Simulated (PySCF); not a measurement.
Substituent chemical shifts

Parent skeleton `[SiH3:1][CH2:2][SiH3:3]`; one hydrogen on atom 2 is replaced by X. Hydrogens on one atom are averaged.

Non-relativistic Hamiltonian, averaged over atoms made equivalent by symmetry, fast rotation or ring inversion, a single conformation, in vacuum. Geometry: PBE0-D3(BJ)/def2-SVP; PBE0/pcSseg-1 with gauge-including orbitals; PySCF 2.14.0 with density-fitted response routines.

Chemical shifts δ = σref − σ; ²⁹Si (σref 351.99) and ¹³C (σref 184.41) and ¹H (σref 31.27) against TMS, all at this level.

Parent (X = H): Si1/Si3 -65.7, C2 -16.8, H(Si1)/H(Si3) 3.99, H(C2) -0.22 ppm. Effects are Δδ = δ(X) − δ(H), positive for deshielding.

Question: Give Δδ (ppm) for X = tBu, CH2SiH3, OCHF2, CH2NH2, Cl, CH2OCH3, cBu.

Answer: 
```tsv
X	SMILES	Si1/Si3	C2	H(Si1)/H(Si3)	H(C2)
tBu	CC(C)(C)C([SiH3])[SiH3]	-4.2	+28.9	-0.06	+0.44
CH2SiH3	[SiH3]CC([SiH3])[SiH3]	+7.3	+13.6	-0.01	+0.26
OCHF2	FC(F)OC([SiH3])[SiH3]	+3.9	+67.4	+0.11	+3.51
CH2NH2	NCC([SiH3])[SiH3]	+1.7	+21.6	-0.08	+0.73
Cl	[SiH3]C([SiH3])Cl	+7.3	+40.6	+0.12	+2.83
CH2OCH3	COCC([SiH3])[SiH3]	+0.8	+19.5	-0.16	+1.00
cBu	[SiH3]C([SiH3])C1CCC1	-1.7	+27.3	-0.13	+0.24
```

Question: Which position responds most, and to which substituents?

Answer: C2: from +13.6 ppm with CH2SiH3 to +67.4 ppm with OCHF2.

Cost: 8 timed runs behind this (PBE0/pcSseg-1 NMR shielding; inputs of 11 to 23 atoms) took 7.2 s to 1.8 min of wall time each (median 20 s), on one thread of various Arm Neoverse and Intel Xeon processors (where recorded). Some hosts were shared with other jobs.
